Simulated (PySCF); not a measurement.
Delta-SCF ions had no search for a lower state. Excitations are Tamm–Dancoff values on a coarser integration grid. The basis has no diffuse functions, so Rydberg states are missing or too high and electron affinities come out too low, which can turn their sign.

# benzodifurandione `O=C1Cc2cc3c(cc2O1)CC(=O)O3` (charge 0, multiplicity 1)

Method: ωB97X-D3(BJ)/def2-SVP // B3LYP-D3(BJ)/def2-SVP run with PySCF 2.14.0.

The HOMO is -9.02 eV, the dipole moment is 0.00 D and the LUMO is 0.73 eV. The HOMO–LUMO gap comes out as 9.74 eV. The S1 excitation (TDA) comes out as 5.07 eV. The S1 oscillator strength is 0.072 and the brightest of the four lowest singlets (TDA) is 5.94 eV. The T1 excitation (TDA) is 3.90 eV and the S1–T1 gap (TDA) is 1.17 eV. The vertical ionisation energy (Delta-SCF) is 8.76 eV. The adiabatic ionisation energy (no zero-point term) is 8.35 eV and the hole reorganisation energy (four-point) is 0.896 eV. The adiabatic electron affinity (no zero-point term) comes out as -0.27 eV, the electron reorganisation energy (four-point) is 0.374 eV and the total energy comes out as -685.3258 Ha. The cost is around 16 core-minutes (rough), without the runs on the relaxed ions.

```xyz
20

O      4.4389    -0.7656    -0.7467
C      3.3102    -0.5108    -0.4661
C      2.7584     0.3048     0.7073
C      1.2764     0.2472     0.4867
C      0.1980     0.7826     1.1924
C     -1.0643     0.5120     0.6720
C     -1.2764    -0.2473    -0.4866
C     -0.1980    -0.7826    -1.1923
C      1.0643    -0.5121    -0.6719
O      2.2432    -0.9550    -1.2301
C     -2.7584    -0.3048    -0.7073
C     -3.3102     0.5106     0.4663
O     -4.4388     0.7656     0.7467
O     -2.2432     0.9551     1.2300
H      3.0941    -0.1510     1.6531
H      3.1829     1.3216     0.6716
H      0.3211     1.3783     2.0975
H     -0.3210    -1.3783    -2.0975
H     -3.1829    -1.3215    -0.6718
H     -3.0940     0.1512    -1.6531
```
Charge 0, spin multiplicity 1.
